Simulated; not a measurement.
`BC1CC1` + H₂ → `C1CC1` + BH₃ at 400 K and 1 bar (hydrogenolysis of a C–B bond).

Isolated molecules relaxed with PBE0-D4/def2-TZVP; ΔE leaves out vibrations. CCSD(T)/CBS adds triple-zeta CCSD(T) − MP2 to the extrapolated MP2 energy (def2 sets, frozen cores). This one scheme is used for every species.

| species | CCSD(T)/CBS energy (Eh) | H − E (kJ/mol) | S (J/(mol·K)) |
| --- | --- | --- | --- |
| `BC1CC1` | -143.11681 | 267.1 | 315.0 |
| H₂ | -1.17544 | 38.0 | 139.0 |
| `C1CC1` | -117.73368 | 232.0 | 255.6 |
| BH₃ | -26.55200 | 82.6 | 199.4 |

H − E and S are ideal-gas, rigid-rotor, harmonic terms from PBE0-D4/def2-TZVP. For small species the MP2-based limit differs from directly extrapolated CCSD(T) by up to some mEh (0.8 for H₂); such offsets cancel only in part. 1 Eh = 2625.50 kJ/mol, R = 8.31446 J/(mol·K).

Q: By hand: ΔE, ΔH, ΔS and ΔG.

A: ΔE = (-117.73368) + (-26.55200) − (-143.11681) − (-1.17544) = 0.00657 Eh = 17.2 kJ/mol. Δ(H − E) = 232.0 + 82.6 − 267.1 − 38.0 = 9.5, so ΔH = 26.7 kJ/mol. ΔS = 255.6 + 199.4 − 315.0 − 139.0 = 1.0 J/(mol·K). ΔG = 26.7 − 400 × (1.0)/1000 = 26.3 kJ/mol.

Q: By hand: the equilibrium constant, and the temperature at which ΔG would vanish if ΔH and ΔS stayed fixed.

A: log₁₀ K = −ΔG/(RT ln 10) = -3.4. ΔG = 0 at ΔH/ΔS = 26700 K, far beyond where these terms or the molecules hold.

The number of gas molecules stays the same, so ΔS is small and ΔH decides. A doubt of 5 kJ/mol in ΔE shifts log₁₀ K by 0.7 here. These are equilibria of isolated gas molecules and say nothing of rates. Largest T1 diagnostic: 0.010 (customary marks: 0.02 for closed shells, 0.045 for open ones).

Wall-clock times of runs on species here (2 to 11 atoms): PBE0-D4/def2-TZVP relaxation (4 runs), 0.15 to 23 s each; PBE0-D4/def2-TZVP vibrational analysis (4 runs), 0.15 s to 2.6 min each. They ran on 2 threads of Arm Neoverse V1 (where recorded). Some hosts were shared, so the times are rough. The program was a development build.
